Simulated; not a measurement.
Initial-state core-level shifts of the californium ion Cf+ when its valence configuration changes from [Rn] 5f10 7s1. All-electron calculation, Dirac Kohn-Sham, PBEsol, spin-unpolarised, spherical densities, point nucleus; open shells fill j = l - 1/2 first. Program: a radial shooting solver on a logarithmic mesh with Libxc functionals. Shifts are changes of the shell-averaged eigenvalues in eV (positive: less bound).

[
 {"valence": "5f9 7s1 7p1", "2s": "-7.495", "2p": "-7.478", "4d": "-7.765", "4f": "-7.794"},
 {"valence": "5f8 7s1 7p2", "2s": "-15.700", "2p": "-15.661", "4d": "-16.269", "4f": "-16.337"},
 {"valence": "5f9 7s2", "2s": "-6.402", "2p": "-6.385", "4d": "-6.673", "4f": "-6.703"},
 {"valence": "5f11", "2s": "+5.249", "2p": "+5.237", "4d": "+5.479", "4f": "+5.499"},
 {"valence": "5f9 6d2", "2s": "-3.505", "2p": "-3.487", "4d": "-3.830", "4f": "-3.866"},
 {"valence": "5f10 7p1", "2s": "-1.127", "2p": "-1.127", "4d": "-1.121", "4f": "-1.120"},
 {"valence": "5f10 6d0.5 7s0.5", "2s": "+0.595", "2p": "+0.595", "4d": "+0.584", "4f": "+0.582"},
 {"valence": "5f10 6d1", "2s": "+1.138", "2p": "+1.139", "4d": "+1.117", "4f": "+1.114"},
 {"valence": "5f9 6d1 7s1", "2s": "-4.868", "2p": "-4.851", "4d": "-5.170", "4f": "-5.203"}
]

Cost: 10 timed runs behind this took 0.25 to 0.3 s of wall time each (median 0.27 s), on one thread (processor not recorded).
